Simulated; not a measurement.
The numbers below are computed, except where a source is named.
Polarisability of the radon ion Rn6+, [Hg], at imaginary frequency. Level of theory: scalar-relativistic Kohn-Sham, LDA (Slater exchange, VWN5 correlation), spin-unpolarised, spherical densities, finite nucleus; Fermi nuclear charge, rms radius 5.6915 fm (a radial shooting solver on a logarithmic mesh with Libxc functionals). Response by self-consistent Sternheimer equations with the Hartree and adiabatic LDA kernel, the relativistic mass of each level held fixed and spin-orbit coupling left out.

w (hartree)  alpha1(iw) (bohr^3)  alpha2(iw) (bohr^5)
0.00266                    4.545                7.597
0.0143                     4.544                7.597
0.0360                     4.539                7.594
0.0697                     4.523                7.584
0.118                      4.481                7.559
0.186                      4.391                7.504
0.280                      4.215                7.389
0.413                      3.907                7.160
0.605                      3.433                6.729
0.892                      2.818                5.968
1.35                       2.144                4.789
2.12                       1.482                3.305
3.59                      0.8578                1.862
6.94                      0.3577               0.7594
17.5                     0.09076               0.1609

Static values: alpha1 = 4.545 bohr^3 (0.6736 angstrom^3; uncoupled 8.223), alpha2 = 7.597 bohr^5, alpha3 = 31.59 bohr^7. C6 = 20.78, C8 = 204.7, triple-dipole C9 = 63.00 atomic units. One-pole (London) frequency 4 C6 / (3 alpha1^2) = 1.341 hartree, against 3.151 for minus the highest occupied eigenvalue.

The calculation behind this needed 1.6 s on one thread (processor not recorded).
